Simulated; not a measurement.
Consider the ligand exchange at a B–N bond: `BNC(C)O` + `BNC` → `BN(B)C` + `CC(N)O`.

Gas-phase electronic energies from the program, PBE0-D4/def2-TZVP geometries. CCSD(T)/CBS adds triple-zeta CCSD(T) − MP2 to the extrapolated MP2 energy (def2 sets, frozen cores). This one scheme is used for every species. DFT in def2-TZVPP. B3LYP here is the variant with VWN-RPA as its local correlation; programs differ in this. Each species was taken in one conformer, which may not be the lowest.

`BNC(C)O`:

```xyz
13

B    -0.318    1.463   -1.420
N     0.259    0.807   -0.344
C     0.059   -0.572    0.032
C    -0.391   -0.713    1.467
O     1.254   -1.308   -0.093
H    -0.054    2.613   -1.612
H    -1.066    0.852   -2.130
H     0.899    1.293    0.269
H    -0.710   -0.963   -0.646
H    -0.522   -1.767    1.716
H     0.364   -0.295    2.138
H    -1.334   -0.188    1.622
H     1.559   -1.221   -1.000
```

`BNC`:

```xyz
9

B     0.349    0.885    1.038
N    -0.205    0.458   -0.155
C    -0.163   -0.878   -0.702
H     0.934    0.094    1.722
H     0.226    2.034    1.352
H    -0.698    1.121   -0.734
H     0.384   -1.525   -0.016
H    -1.169   -1.290   -0.834
H     0.342   -0.900   -1.672
```

`BN(B)C`:

```xyz
11

B    -1.005   -0.947   -0.598
N    -0.087    0.022   -0.119
B     0.042    1.279   -0.767
C     0.742   -0.259    1.054
H    -1.095   -1.999   -0.034
H    -1.668   -0.688   -1.556
H     0.827    2.077   -0.338
H    -0.632    1.512   -1.722
H     1.802   -0.198    0.800
H     0.531   -1.260    1.431
H     0.544    0.462    1.849
```

`CC(N)O`:

Cartesian coordinates in Å:
```
C 0.140 1.229 -0.361
C -0.291 -0.086 0.244
N 0.855 -0.851 0.647
O -1.113 -0.718 -0.734
H -0.731 1.813 -0.659
H 0.732 1.797 0.356
H 0.746 1.044 -1.252
H -0.886 0.099 1.149
H 1.418 -1.096 -0.158
H 0.593 -1.704 1.124
H -1.465 -1.527 -0.356
```

```
             level  ΔE (kJ/mol)  difference from CCSD(T)/CBS
            PBE-D4         66.2                         10.6
         r2SCAN-D4         62.2                          6.6
           PBE0-D4         61.9                          6.3
          B3LYP-D4         61.2                          5.6
           ωB97X-V         57.0                          1.4
               PBE         66.8                         11.2
            r2SCAN         62.1                          6.5
              PBE0         62.3                          6.7
             B3LYP         62.3                          6.7
     HF/def2-TZVPP         48.2                         -7.4
   CCSD/def2-TZVPP         55.8                          0.2
CCSD(T)/def2-TZVPP         57.2                          1.6
     HF/def2-QZVPP         47.6                         -8.0
SCS-MP2/def2-QZVPP         53.3                         -2.3
     MP2/CBS(def2)         53.7                         -1.9
    CCSD/CBS(def2)         54.2                         -1.4
       CCSD(T)/CBS         55.6                            0
```

Largest T1 diagnostic among the species: 0.012.

From PBE to PBE0 (25 % exact exchange), in def2-TZVPP and without D4, ΔE moves by −4.5 kJ/mol. In def2-TZVPP, CCSD(T) changes the Hartree–Fock value by +9.0 kJ/mol (the triples alone add +1.4 kJ/mol) and MP2 changes it by +7.2 kJ/mol.

CCSD(T)/CBS has its own doubt, a few kJ/mol and more with outer-core shells, so smaller differences from it don't rank the levels.

Wall times of runs on species here (9 to 13 atoms): PBE-D4/def2-TZVPP single point (4 runs), 0.9 to 2.8 s each on 2 to 4 threads; B3LYP-D4/def2-TZVPP single point (4 runs), 1.1 to 4.5 s each on 2 to 4 threads; wB97X-V/def2-TZVPP single point (4 runs), 2.5 to 8.5 s each on 2 to 4 threads; MP2/def2-QZVPP single point (3 runs), 4.6 to 27 s each on 2 to 4 threads; CCSD(T)/def2-QZVPP single point, 36 s on one NVIDIA H100 GPU, with 2 threads; PBE0-D4/def2-TZVP vibrational analysis (3 runs), 28 s to 2.1 min each on 2 to 4 threads. They ran on AMD EPYC 7R13 or Arm Neoverse V2. The hosts and some GPUs were shared, so the times are rough. The program was a development build.
